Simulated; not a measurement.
Reactions of `BC(C)CO`.

Isolated molecules relaxed with PBE0-D4/def2-TZVP; ΔE leaves out vibrations. CCSD(T)/CBS is the MP2 limit (def2-TZVPP, def2-QZVPP) plus CCSD(T) − MP2 in def2-TZVPP, frozen cores. This one scheme is used for every species. Functionals use def2-TZVPP. One conformer a species, not always the lowest. Close contacts that the SMILES don't draw, and that count in the energies: O···B 1.76 Å in `BC(C)CO`.

```csv
reaction,ωB97M-V (kJ/mol),B2PLYP (kJ/mol)
`BC(C)CO` + `C[SiH]1CO1` → `B[SiH]1CO1` + `CC(C)CO`,74,61
`BC(C)CO` → `CBCCO`,-48,-54
`BC(C)CO` + `O[SiH3]` → `BO[SiH3]` + `CCCO`,-133,-147
`BC(C)CO` + `[NH2][AlH2]` → `B[NH][AlH2]` + `CCCO`,-122,-133
`BC(C)CO` + `NC[SiH2][AlH2]` → `B[SiH2]CN` + `C[CH]([AlH2])CO`,48,44
`BC(C)CO` + `BO` → `BOC` + `BCCO`,53,42
`BC(C)CO` + `C=CNC` → `BNC=C` + `CC(C)CO`,-180,-188
```

Q: Give the CCSD(T)/CBS values in the same order. (An estimate is asked.)

A: the program gave: 61, -49, -137, -126, 46, 52, -189 kJ/mol.

Largest T1 diagnostic: 0.018, for `B[SiH]1CO1`.

Wall times of runs on species here (5 to 15 atoms): PBE0-D4/def2-TZVPP single point (18 runs), 0.65 to 4.1 s each; CCSD(T)/def2-TZVPP single point (18 runs), 2.5 s to 11 min each. They ran on 2 to 4 threads of various AMD EPYC, Arm Neoverse and Intel Xeon processors (where recorded). Some hosts were shared, and the program was a development build.
